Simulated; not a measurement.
Gas-phase electronic energies from the program, PBE0-D4/def2-TZVP geometries. CBS: MP2 limit from def2 TZ/QZ plus the TZ coupled-cluster correction, frozen cores. This one scheme is used for every species. DFT in def2-TZVPP. B3LYP here is the variant with VWN-RPA as its local correlation; programs differ in this. One conformer a species, not always the lowest.

Reaction (substitution at a C–O bond): `CCCOCCC` + `BO` → `BOCCC` + `CCCO`

`CCCOCCC`:

Z-matrix (Å, degrees):
```
C
C 1 1.519
H 1 1.094 2 111.2
H 1 1.094 2 111.3 3 119.8
H 1 1.092 2 111.4 3 -120.1
C 2 1.519 1 111.5 3 -59.6
H 2 1.095 1 110.4 3 61.0
H 2 1.094 1 109.6 3 178.4
O 6 1.406 2 114.3 1 175.4
H 6 1.102 2 109.8 1 -60.5
H 6 1.094 2 109.4 1 57.0
C 9 1.405 6 114.3 2 74.9
C 12 1.511 9 109.0 6 173.2
H 12 1.103 9 109.9 6 52.4
H 12 1.100 9 111.1 6 -65.9
C 13 1.518 12 112.1 9 179.6
H 13 1.094 12 108.5 9 57.5
H 13 1.094 12 108.6 9 -58.0
H 16 1.092 13 111.2 12 -179.9
H 16 1.094 13 111.4 12 60.1
H 16 1.094 13 111.4 12 -60.0
```

`BO`:

```xyz
5

B     0.177   -0.236   -0.300
O    -0.407    0.860    0.223
H     0.476   -0.188   -1.457
H     0.381   -1.206    0.380
H    -0.627    0.770    1.154
```

`BOCCC`:

```xyz
14

B    -1.952   -1.791   -0.044
O    -1.537   -0.621    0.458
C    -0.161   -0.295    0.579
C     0.200    0.845   -0.347
C     1.649    1.268   -0.180
H    -3.134   -1.961   -0.119
H    -1.151   -2.617   -0.396
H     0.450   -1.179    0.364
H     0.012   -0.005    1.621
H    -0.470    1.686   -0.145
H     0.012    0.533   -1.379
H     2.333    0.443   -0.396
H     1.899    2.089   -0.855
H     1.849    1.606    0.840
```

`CCCO`:

```xyz
12

C    -0.369   -1.381   -0.531
C     0.367   -0.325    0.277
C    -0.247    1.052    0.120
O     0.387    2.039    0.904
H    -0.366   -1.140   -1.597
H     0.089   -2.364   -0.412
H    -1.413   -1.462   -0.214
H     1.418   -0.285   -0.037
H     0.369   -0.587    1.339
H    -0.254    1.337   -0.943
H    -1.290    1.035    0.451
H     1.310    2.082    0.644
```

Task: Is it downhill or uphill in electronic energy at CCSD(T)/CBS, and by how much? (Best estimate.)

Result: The calculation gave: Uphill: ΔE = +1.2 kcal/mol.

Task: What do these levels give: r2SCAN-D4, ωB97M-V, B3LYP, MP2/def2-TZVPP, CCSD(T)/def2-TZVPP, MP2/CBS(def2)? (Estimate.)

Result: the program gave: r2SCAN-D4 1.2, ωB97M-V 1.3, B3LYP 0.2, MP2/def2-TZVPP 1.8, CCSD(T)/def2-TZVPP 1.4, MP2/CBS(def2) 1.5 kcal/mol.

Largest T1 diagnostic among the species: 0.014.

In def2-TZVPP, CCSD(T) changes the Hartree–Fock value by +1.0 kcal/mol (the triples alone add +0.2 kcal/mol) and MP2 changes it by +1.3 kcal/mol. The D4 term adds +0.8 kcal/mol with B3LYP and +0.5 kcal/mol with PBE0; it sums over pairs of atoms, weighted by their polarisabilities, and B3LYP, whose exchange is more repulsive, gets the larger term.

Wall-clock times of runs on species here (5 to 21 atoms): PBE0-D4/def2-TZVPP single point (4 runs), 0.65 to 3.9 s each on 2 to 4 threads, plus one NVIDIA H100 GPU for one of the runs; r2SCAN-D4/def2-TZVPP single point (4 runs), 1.5 to 4.5 s each on 2 to 4 threads, plus one NVIDIA H100 GPU for one of the runs; B97M-V/def2-TZVPP single point (3 runs), 2.5 to 8 s each on 2 threads, plus one NVIDIA H100 GPU for one of the runs; PBE0-D4/def2-TZVP relaxation (4 runs), 3.9 to 34 s each on 2 to 4 threads, plus one NVIDIA H100 GPU for one of the runs; CCSD(T)/def2-TZVPP single point (4 runs), 2.5 s to 3.1 min each on 2 to 4 threads, plus one NVIDIA H100 GPU for one of the runs; PBE0-D4/def2-TZVP vibrational analysis (2 runs), 13 s to 2.4 min each on 2 threads. They ran on AMD EPYC 7R13 or Arm Neoverse V2 (where recorded). Some hosts and some GPUs were shared, and the program was a development build.
